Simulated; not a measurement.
## Ligand exchange: BH(CH3)2 + InH2(SH) → B(CH3)2(SH) + InH3

Species: BH(CH3)2, singlet; InH2(SH), singlet; B(CH3)2(SH), singlet; InH3 `[InH3]`, singlet. The partners trade H for SH: B–H and In–SH bonds give way to B–SH and In–H.

Shapes, held fixed at every level: PBE0-D4/def2-TZVP. Programs: an electronic-structure code. The zero-point and thermal change to 298 K, harmonic and unscaled (PBE0-D4/def2-TZVP), is -4.1 kJ/mol.

Task: Estimate ΔH(298 K) of this reaction.

Result: The highest level, CCSD(T)/def2-TZVPP, gives ΔH(298 K) = +3.7 kJ/mol; the levels span -8.1 to +9.8. That is about zero within the method's error. They disagree on the sign: 6 of 8 are positive. The column of differences is taken from that level and isn't an error. No measured value is set beside it here. For atoms past krypton def2 sets carry core potentials with scalar relativity. Correlated rows may include outer-core shells of In, which these sets cover unevenly.

```
               level                    kind  ΔH(298 K) (kJ/mol)  less CCSD(T)/def2-TZVPP
    SPW92/def2-TZVPP                     LDA                -6.8                    -10.5
r2SCAN-D4/def2-TZVPP                meta-GGA                +4.4                     +0.7
  PBE0-D4/def2-TZVPP           global hybrid                +2.3                     -1.4
  wB97X-V/def2-TZVPP  range-separated hybrid                +3.9                     +0.2
   B2PLYP/def2-TZVPP           double hybrid                +9.8                     +6.1
        MP2/def2-SVP     perturbation theory                -8.1                    -11.8
      MP2/def2-TZVPP     perturbation theory                +5.8                     +2.1
  CCSD(T)/def2-TZVPP   coupled cluster or CI                +3.7                      0.0
```

Cost: 32 timed runs behind this (inputs of 4 to 11 atoms) took 0.6 s to 2.7 min of wall time each (median 3.7 s), on 2 threads (processor not recorded). Among them: CCSD(T)/def2-SVP single point (4 runs), 0.6 to 4.4 s each; r2SCAN-D4/def2-TZVPP single point (4 runs), 2.4 to 6.5 s each; wB97X-V/def2-TZVPP single point (4 runs), 3.5 to 11 s each; PBE0-D4/def2-TZVP vibrational analysis (4 runs), 27 s to 2.7 min each. Each time covers all that its run computed. The program was a development build.
